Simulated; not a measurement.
H4GeN2, SMILES `[NH2][Ge][NH2]` (lower singlet) (charge 0, multiplicity 1). This singlet lies 2.50 eV below the relaxed triplet at the level frozen-core CCSD(T)/cc-pVTZ.

Cartesian coordinates (Å):
SMILES: [NH2][Ge][NH2]
```xyz
7

N     -1.3704    -0.0123     0.0332
Ge    -0.0120     0.8959     0.8510
N      1.3698     0.0524     0.0038
H     -2.3316     0.1854     0.2547
H     -1.2787    -0.7386    -0.6600
H      2.3252     0.2950     0.2050
H      1.2977    -0.6778    -0.6877
```
Charge 0, multiplicity 1.

### Question
Give the natural occupations of the active orbitals, the CASSCF energy and the corrected energy for frozen-core SC-NEVPT2@CASSCF(2e,2o)/cc-pVTZ // PBE0-D3(BJ)/def2-TZVP run with an electronic-structure code.

### Answer

```json
{
  "natural_occupations": "1.98, 0.02",
  "CASSCF energy": "-2186.7267 Ha",
  "corrected_energy": "-2187.3168 Ha"
}
```
